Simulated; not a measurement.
Species: CF₃O₂S, net charge 0, doublet state. It need not be the lowest isomer of its formula. SMILES: O=[S](=O)C(F)(F)F
Geometry from a B3LYP-D3(BJ)/def2-TZVP optimisation:
```xyz
7

S      1.0595     0.2214    -0.0030
O      1.4891    -0.4178     1.2270
O      1.0503     1.6631    -0.1700
C     -0.7980    -0.3121    -0.2142
F     -1.5151     0.1998     0.7735
F     -1.2341     0.1417    -1.3785
F     -0.8596    -1.6339    -0.1864
```
Charge 0, spin multiplicity 2.

Computed values are from the program. Correlated levels leave the core frozen unless marked. Open shells are spin-unrestricted. Spin-orbit coupling is left out. Non-relativistic. Basis-set limits of correlation are two-point, X^-3; Hartree-Fock from the larger set. The bracket is a focal-point correction in the basis named.

### Question
What is the dipole moment at wB97M-V/def2-TZVPD?

### Answer
1.81 D.

### Question
What is the atomisation energy De at RI-MP2/CBS(cc-pV(T+d)Z,cc-pV(Q+d)Z)+[CCSD(T)-MP2]/cc-pV(T+d)Z?

### Answer
610.0 kcal/mol.

### Question
What is the total energy at RI-MP2/CBS(cc-pV(T+d)Z,cc-pV(Q+d)Z)+[CCSD(T)-MP2]/cc-pV(T+d)Z?

### Answer
-885.4463 Eh.

### Question
What is the T1 diagnostic at CCSD/cc-pV(T+d)Z?

### Answer
0.018.
